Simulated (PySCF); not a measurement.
Ga(H)(OH)2(PH3) (GaH6O2P), SMILES P.[GaH]([OH])[OH] (of its parts, which are bonded in the computed structure), neutral, multiplicity 1. Atoms are numbered in the order given.

```xyz
10

Ga     0.4260     0.6001     0.2092
H      1.9750     0.7199    -0.0084
O     -0.4217     0.6436     1.8200
H      0.2098     0.6415     2.5614
O     -0.7246     1.0476    -1.1411
H     -1.6029     1.2397    -0.7623
P     -0.2001    -1.8442    -0.6989
H     -0.0835    -1.8804    -2.1230
H     -1.6237    -1.9560    -0.6370
H      0.0899    -3.2349    -0.4641
```
Charge 0, spin multiplicity 1.

The structure is a stationary point at PBE-D3(BJ)/def2-SVP. The structure was generated by enumeration; whether it is a known compound was not checked. Other conformers were not sampled.

All values below come from B3LYP/def2-TZVP (PySCF).

ESP charges are fitted to the potential on shells at 1.4 to 2.0 van der Waals radii. Atomic charges (e):

```tsv
atom	Löwdin	meta-Löwdin	IAO	Mulliken	ESP fit
Ga1	-0.12	0.70	0.81	0.55	0.77
H2	-0.10	-0.09	-0.16	-0.10	-0.20
O3	-0.25	-0.74	-0.78	-0.58	-0.74
H4	0.17	0.33	0.35	0.30	0.35
O5	-0.25	-0.75	-0.80	-0.60	-0.75
H6	0.17	0.33	0.34	0.31	0.41
P7	0.34	0.16	0.24	-0.10	0.00
H8	0.02	0.03	0.01	0.09	0.07
H9	0.02	0.03	0.01	0.08	0.07
H10	0.00	0.01	-0.02	0.06	0.03
```
